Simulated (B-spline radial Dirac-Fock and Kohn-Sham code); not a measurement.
# Form factor and incoherent scattering function of Bh⁶⁺

System: the Bh⁶⁺ ion in the configuration 1s2 2s2 2p6 3s2 3p6 3d10 4s2 4p6 4d10 4f14 5s2 5p6 5d10 5f14 6s2 6p6 6d1 (predicted ground configuration).

The computed values come from a radial B-spline solver: Dirac-Fock orbitals of the configuration average with a finite nucleus. f₀ is the Fourier transform of the spherical electron density, S the Waller-Hartree incoherent function, and s = sin θ/λ. The electron scattering factor follows from the Mott-Bethe formula f_e = 0.023934 Å⁻¹·(Z − f₀)/s².

```csv
s (Å⁻¹),f₀,S,f_e (Å)
0,101.000,0.000,–
0.05,100.303,0.691,64.110
0.1,98.293,2.572,20.839
0.15,95.187,5.182,12.566
0.2,91.284,8.050,9.403
0.25,86.907,10.878,7.695
0.3,82.342,13.562,6.558
0.35,77.813,16.110,5.703
0.4,73.474,18.560,5.015
0.45,69.414,20.925,4.442
0.5,65.674,23.203,3.956
0.6,59.155,27.468,3.181
0.7,53.773,31.383,2.600
0.8,49.300,35.028,2.158
0.9,45.534,38.431,1.816
1,42.316,41.598,1.548
1.1,39.524,44.552,1.335
1.2,37.059,47.326,1.162
1.4,32.818,52.366,0.906
1.6,29.175,56.648,0.728
1.8,25.942,60.157,0.599
2,23.083,63.061,0.502
2.5,17.698,68.921,0.342
3,14.578,73.846,0.246
3.5,12.733,78.034,0.184
4,11.310,81.414,0.143
5,8.721,86.155,0.094
6,6.741,89.320,0.067
```

f₀ starts at the number of electrons, 101, and has fallen to half at s ≈ 0.77 Å⁻¹. The sum of ⟨r²⟩ over the electrons is 38.18 bohr². For an ion f_e diverges as s goes to zero, because of the net charge.
